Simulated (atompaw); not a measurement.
**Building the PAW (atompaw) potential for Tc (PBE, scalar-relativistic).**

- Element: technetium (Tc)
- Generator: atompaw 4.2.0.5
- Type: PAW
- Functional: PBE
- Relativity: scalar-relativistic
- Frozen core: [Ar] 3d10
- Valence charge: 15
- Reference configuration: 4s2 4p6 4d5 5s2 5p0
- Partial waves: 4s (bound): rc 1.80 bohr; 5s (bound): rc 1.80 bohr; 4p (bound): rc 1.80 bohr; 5p (bound, empty): rc 1.70 bohr; 4d (bound): rc 1.50 bohr; 4d channel at 0.05 Ry: rc 1.80 bohr
- Local potential: bessel scheme, radius 1.40 bohr
- Core correction: smooth core density matched at 1.35 bohr
- Augmentation charge: sinc compensation charge, radius 1.35 bohr; PAW radius 1.80 bohr; waves and projectors: custom rrkj gramschmidtortho

All-electron outer shells of the reference configuration (PBE, scalar-relativistic, ld1.x):

| shell | level (eV) | outermost node (bohr) | outermost maximum (bohr) |
| --- | --- | --- | --- |
| 3p | -415.98 | 0.16 | 0.36 |
| 3d | -249.88 | – | 0.31 |
| 4s | -73.38 | 0.50 | 0.95 |
| 4p | -45.34 | 0.51 | 1.03 |
| 4d | -6.66 | 0.50 | 1.27 |
| 5s | -5.04 | 1.28 | 2.72 |
| 5p | -1.40 | 1.45 | 3.67 |

Question: Estimate the cutoffs (Ry, on a coarse ladder) from which the occupation-weighted sum of valence levels, in a spherical-Bessel basis at the reference potential, stays within 10 and 1 mRy of its value at 400 Ry.

Answer: 45 Ry and 80 Ry.

Question: Does the potential have ghost states?

Answer: No extra level below or beside the all-electron valence levels (s, p, d, f tested).

Question: Is the overlap operator S = 1 + Σ q|β⟩⟨β| positive definite (Bessel basis up to 400 Ry)?

Answer: Yes: its lowest eigenvalue is 0.06 (s channel).

Question: Which valence shell sets the plane-wave cutoff?

Answer: 4d: its level needs 45 Ry to come within 1 mRy, against 30 Ry for 5s.

Timing: the atompaw run behind this needed 5.9 s of wall time on one thread (processor not recorded).
